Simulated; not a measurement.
F II, configuration 1s1.5 2s2 2p4 3d0.5 (fractional occupations, a model configuration).

All-electron calculation, Dirac Kohn-Sham, BLYP, spin-unpolarised, spherical densities, finite nucleus; open shells fill j = l - 1/2 first; Fermi nuclear charge, rms radius 2.8976 fm. Program: a radial shooting solver on a logarithmic mesh with Libxc functionals.

Energy parts (eV):
total: -2344.918
kinetic: 2343.999
electron-nucleus: -5501.461
Hartree: 1045.400
exchange-correlation: -232.857

Orbitals (lengths in bohr, moments of r in powers of bohr):
[
 {"orbital": "1s1/2", "occ.": "1.5", "eigenvalue (eV)": "-730.6707", "<r>": "0.1733", "small-component weight": "1.02e-03"},
 {"orbital": "2s1/2", "occ.": "2", "eigenvalue (eV)": "-56.9713", "<r>": "0.9132", "small-component weight": "1.34e-04"},
 {"orbital": "2p1/2", "occ.": "2", "eigenvalue (eV)": "-38.3395", "<r>": "0.8883", "small-component weight": "1.23e-04"},
 {"orbital": "2p3/2", "occ.": "2", "eigenvalue (eV)": "-38.2416", "<r>": "0.8900", "small-component weight": "1.23e-04"},
 {"orbital": "3s1/2", "occ.": "0", "eigenvalue (eV)": "-9.4372", "<r>": "3.355", "small-component weight": "1.77e-05"},
 {"orbital": "3p1/2", "occ.": "0", "eigenvalue (eV)": "-6.5362", "<r>": "4.057", "small-component weight": "1.29e-05"},
 {"orbital": "3p3/2", "occ.": "0", "eigenvalue (eV)": "-6.5298", "<r>": "4.061", "small-component weight": "1.29e-05"},
 {"orbital": "3d3/2", "occ.": "0.5", "eigenvalue (eV)": "-3.4491", "<r>": "5.876", "small-component weight": "5.04e-06"},
 {"orbital": "3d5/2", "occ.": "0", "eigenvalue (eV)": "-3.4490", "<r>": "5.876", "small-component weight": "5.04e-06"}
]

The highest occupied level is 3d3/2 at -3.449 eV. The configuration is held as typed, so some empty levels lie below it. Summed over all electrons, <r^2> = 26.13 bohr^2, which gives a Langevin (diamagnetic) susceptibility term of -20.7 x 10^-6 cm^3/mol. The electron density at the nucleus is 370.9 e/bohr^3. The density falls to 0.001 e/bohr^3 at r = 2.73 bohr.

The calculation behind this needed 0.11 s of wall time on one thread (processor not recorded).
